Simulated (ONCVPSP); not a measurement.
## Plane-wave convergence, ONCV potential for holmium (Ho)

Ho, optimised norm-conserving Vanderbilt (ONCV), made with ONCVPSP 4.0.1 (LDA (Perdew-Wang 92), scalar-relativistic). Core [Kr] 4d10, reference 4f11 5s2 5p6 6s2. Waves: 5s+6s: rc 2.25 bohr, ncon 4, nbas 8, qcut 4.1 1/bohr, 2 projectors; 5p: rc 1.40 bohr, ncon 4, nbas 8, qcut 7 1/bohr, 3 projectors, debl 3.9 Ha; d scattering state at 0.3 Ha: rc 2.35 bohr, ncon 4, nbas 7, qcut 3.8 1/bohr, 2 projectors, debl 1 Ha; 4f: rc 0.90 bohr, ncon 4, nbas 8, qcut 16.9 1/bohr, 2 projectors, debl 3.8 Ha. Local part: polynomial inside 0.90 bohr (lpopt 4, dvloc0 0 Ha). Core correction: polynomial model core, fcfact 0.65.

In the d channel the program set the typed energies aside and used 0.050, 1.050 Ha.

Question: For each optimised wave give the share of its norm inside rc, the residual kinetic energy above qcut (Ha) and the cutoffs (Ha) for errors of 10, 1, 0.1 and 0.01 mHa per electron.

Answer:

```json
{"wave": "5s", "norm inside rc": "0.973", "residual KE": "8.7e-05", "10 mHa": "3.2", "1 mHa": "4.2", "0.1 mHa": "8.1", "0.01 mHa": "32.7"}
{"wave": "6s", "norm inside rc": "0.077", "residual KE": "1.8e-04", "10 mHa": "2.5", "1 mHa": "4.2", "0.1 mHa": "9.8", "0.01 mHa": "39.8"}
{"wave": "5p", "norm inside rc": "0.455", "residual KE": "3.1e-04", "10 mHa": "16.1", "1 mHa": "21.7", "0.1 mHa": "39.8", "0.01 mHa": "97.9"}
{"wave": "p projector 2", "norm inside rc": "0.073", "residual KE": "4.9e-04", "10 mHa": "16.5", "1 mHa": "22.6", "0.1 mHa": "41.5", "0.01 mHa": "128.6"}
{"wave": "p projector 3", "norm inside rc": "0.055", "residual KE": "3.7e-03", "10 mHa": "20.6", "1 mHa": "69.5", "0.1 mHa": "164.5", "0.01 mHa": "184.7"}
{"wave": "d projector 1", "norm inside rc": "0.064", "residual KE": "4.2e-04", "10 mHa": "3.8", "1 mHa": "6.3", "0.1 mHa": "13.1", "0.01 mHa": "28.4"}
{"wave": "d projector 2", "norm inside rc": "0.275", "residual KE": "1.0e-02", "10 mHa": "7.2", "1 mHa": "10.4", "0.1 mHa": "21.6", "0.01 mHa": "38.2"}
{"wave": "4f", "norm inside rc": "0.659", "residual KE": "4.5e-04", "10 mHa": "120.2", "1 mHa": "135.6", "0.1 mHa": "322.1", "0.01 mHa": "not reached"}
{"wave": "f projector 2", "norm inside rc": "0.049", "residual KE": "2.8e-04", "10 mHa": "113.1", "1 mHa": "133.0", "0.1 mHa": "178.8", "0.01 mHa": "367.3"}
```

The occupied waves need 136 Ha and 322 Ha for 1 and 0.1 mHa. Note: ghosts flagged at negative energy: s at -40.8 eV, d at -200.3 eV; GHOST(+) flagged for p at 339.7 eV. A true bound ghost makes a file unfit for plane-wave use. Tests left out (the all-electron energies of this program are off by 10 to 40 meV for near-neutral 4f atoms).

The ONCVPSP run behind this took 5.2 s of wall time on one thread (processor not recorded).
